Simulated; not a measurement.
Species: Fr14+. Configuration: [Xe] 4f14 5d5 (the NIST ground configuration).

Method: scalar-relativistic Kohn-Sham, LB94 model potential, spin-polarised, spherical densities, finite nucleus; open shells are filled with parallel spins first (spin-orbit coupling, left out, can overturn this in heavy ions); Fermi nuclear charge, rms radius 5.6951 fm; computed with a radial shooting solver on a logarithmic mesh with Libxc functionals.

Energy parts (eV):
part                   energy
kinetic             759078.74
electron-nucleus  -1636160.85
Hartree             230278.03
(The LB94 potential has no energy functional, so no total or exchange-correlation energy is given.)

Orbitals (lengths in bohr, moments of r in powers of bohr; r(90%) holds 90 % of the orbital's charge):
orbital,occ.,eigenvalue (eV),r(90%)
1s up,1,-101897.4,0.0272
1s down,1,-101897.5,0.0272
2s up,1,-18884.22,0.0968
2s down,1,-18883.90,0.0968
2p up,3,-16018.18,0.0933
2p down,3,-16017.96,0.0932
3s up,1,-4866.653,0.235
3s down,1,-4866.299,0.235
3p up,3,-4058.494,0.244
3p down,3,-4058.128,0.244
3d up,5,-3294.292,0.229
3d down,5,-3293.633,0.229
4s up,1,-1376.777,0.500
4s down,1,-1375.870,0.501
4p up,3,-1112.672,0.541
4p down,3,-1112.002,0.541
4d up,5,-825.3158,0.577
4d down,5,-824.8523,0.578
4f up,7,-513.1805,0.611
4f down,7,-512.9308,0.612
5s up,1,-476.1657,1.03
5s down,1,-476.2626,1.03
5p up,3,-393.6076,1.15
5p down,3,-392.8734,1.14
5d up,5,-299.9813,1.33
5d down,0,-298.3845,1.32
6s up,0,-237.0139,1.88
6s down,0,-235.0584,1.88
6p up,0,-205.7324,2.07
6p down,0,-204.1788,2.08

The highest occupied level is 5d up at -299.98 eV. Spin moment in Bohr magnetons: 5. Summed over all electrons, <r^2> = 16.48 bohr^2, which gives a Langevin (diamagnetic) susceptibility term of -13.1 x 10^-6 cm^3/mol. The density falls to 0.001 e/bohr^3 at r = 2.07 bohr. The electron density at the nucleus is 4.463e+06 e/bohr^3 (large components only). The spin density at the nucleus is -37.58 e/bohr^3 (1s 1.53, 2s -16.73, 3s 17.15, 4s 18.22, 5s -57.76).

Run time: the run behind this took 0.4 s on one thread (processor not recorded).
